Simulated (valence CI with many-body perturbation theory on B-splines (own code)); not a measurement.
# E1 line list for Sg XLIII

Level of theory: valence CI with perturbative core correlation (CI+MBPT): four valence electrons over a frozen Dirac-Fock core [Kr] 4d10 4f14, a basis of 11 s, 11 p, 9 d, 7 f, 5 g, 2 h, 1 i functions for each j, with the one-electron correlation potential Σ1 (screened to all orders), the two-electron term Σ2, the three-electron term Σ3, Breit, model QED; selected single and double excitations, second order for the rest (own B-spline code, finite nucleus).

The last digits are not significant, and no measured levels were compared; by estimate large intervals hold to a few tenths of a per cent, small ones and those within an open d or f shell to about a per cent. The list stops below the first excitations out of the core. The start configuration was taken from a lighter ion of the sequence.

Lines 1 to 5 of 5 in falling wavelength, among levels below 319.24 eV, chosen from the strongest by gf and those to the six lowest levels. Wavelengths and rates use the calculated energies. Electric multipoles are in the length gauge, E1 and E2 with the static RPA response of the core. Weak lines are less certain than strong ones. Lines between different terms over intervals too small for the method are left out, as are lines whose strength nearly cancels.

Levels are named by their leading jj configuration (3d3/2^4 stands for four electrons in 3d with j = 3/2), which in mixed levels can hold well under half, so a name can repeat and another be missing.

```json
{"λ vac (Å)": "130.8", "Upper": "(5s 5p1/2^2 5p3/2) J=2", "Lower": "(5s^2 5p1/2 5p3/2) J=2", "A (s⁻¹)": "1.91e+10", "S (a.u.)": "1.05e-01"}
{"λ vac (Å)": "126.5", "Upper": "(5s 5p1/2^2 5p3/2) J=2", "Lower": "(5s^2 5p1/2 5p3/2) J=1", "A (s⁻¹)": "2.06e+10", "S (a.u.)": "1.03e-01"}
{"λ vac (Å)": "117.3", "Upper": "(5s 5p1/2^2 5p3/2) J=1", "Lower": "(5s^2 5p1/2 5p3/2) J=2", "A (s⁻¹)": "5.65e+10", "S (a.u.)": "1.35e-01"}
{"λ vac (Å)": "113.8", "Upper": "(5s 5p1/2^2 5p3/2) J=1", "Lower": "(5s^2 5p1/2 5p3/2) J=1", "A (s⁻¹)": "1.54e+10", "S (a.u.)": "3.37e-02"}
{"λ vac (Å)": "42.69", "Upper": "(5s 5p1/2^2 5p3/2) J=1", "Lower": "(5s^2 5p1/2^2) J=0", "A (s⁻¹)": "1.49e+12", "S (a.u.)": "1.72e-01"}
```

Time and hardware: the run behind this took 1.8 min of wall time on one thread of Arm Neoverse V1. The host was shared with other jobs.
